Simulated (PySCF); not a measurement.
Computed with PBE-D3(BJ)/def2-TZVP // B3LYP-D3(BJ)/def2-TZVP run with PySCF. Gas-phase values, no solvent. 

Reference species (SMILES): `C([O+])=O` (charge +1, multiplicity 3).

```json
{
 "highest_occupied_spin_orbital": "-17.29 eV"
}
```

Changed species: `[O+][SiH3]` (O, X = silyl, multiplicity 3; the reference has O, X = formyl, multiplicity 3).

Question: Predict the effect on the highest occupied spin orbital.

Answer: the highest occupied spin orbital rises by 1.16 eV, to -16.13 eV.
